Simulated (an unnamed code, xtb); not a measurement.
Molecule: BaCl, net charge 0, doublet state. SMILES: [Cl][Ba]

Atoms: Ba1, Cl2. Bonds: Ba1-Cl2.

Optimised bond lengths (Å) and angles (degrees) at several levels: GFN1-xTB with xtb; HF/def2-TZVP with the unnamed code; SVWN5/def2-TZVP with the unnamed code; PBE/def2-TZVP with the unnamed code; r2SCAN/def2-TZVP with the unnamed code; PBE0/def2-TZVP with the unnamed code; wB97X-V/def2-TZVP with the unnamed code.

```csv
coordinate,GFN1-xTB,HF/def2-TZVP,SVWN5/def2-TZVP,PBE/def2-TZVP,r2SCAN/def2-TZVP,PBE0/def2-TZVP,wB97X-V/def2-TZVP
Ba1-Cl2,2.773,2.768,2.636,2.675,2.690,2.674,2.695
```
